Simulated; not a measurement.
Program: an electronic-structure code. Geometries: PBE0-D4/def2-TZVP. ΔE: electronic, gas phase. CCSD(T)/CBS is the MP2 limit (def2-TZVPP, def2-QZVPP) plus CCSD(T) − MP2 in def2-TZVPP, frozen cores. DFT in def2-TZVPP. B3LYP here is the variant with VWN-RPA as its local correlation; programs differ in this. Each species was taken in one conformer, which may not be the lowest.

Consider the redistribution: `FC[NH][AlH2]` + `C=CO[SiH2]F` → `C=C[O][AlH2]` + `FCN[SiH2]F`.

Question: Is it downhill or uphill in electronic energy at CCSD(T)/CBS, and by how much? (An estimate is asked.)

Answer: Computed: Downhill: ΔE = -0.04 eV.

Question: What do these levels give: PBE-D4, r2SCAN-D4, PBE0-D4, B3LYP-D4, ωB97M-V, B2PLYP, PBE0, B3LYP, HF/def2-TZVPP, SCS-MP2/def2-TZVPP, CCSD/def2-TZVPP, HF/CBS(def2)? (Estimate.)

Answer: The calculation gave: PBE-D4 -0.07, r2SCAN-D4 -0.06, PBE0-D4 -0.07, B3LYP-D4 -0.07, ωB97M-V -0.06, B2PLYP -0.06, PBE0 -0.07, B3LYP -0.06, HF/def2-TZVPP -0.05, SCS-MP2/def2-TZVPP -0.04, CCSD/def2-TZVPP -0.04, HF/CBS(def2) -0.05 eV.

Largest T1 diagnostic among the species: 0.013.

Wall times of runs on species here (9 to 10 atoms): PBE-D4/def2-TZVPP single point (4 runs), 1.8 to 2.8 s each on 2 to 4 threads; PBE0-D4/def2-TZVP vibrational analysis (2 runs), 98 s to 2.1 min each on 2 threads. They ran on various AMD EPYC and Arm Neoverse processors. The hosts were shared, so the times are rough. The program was a development build.
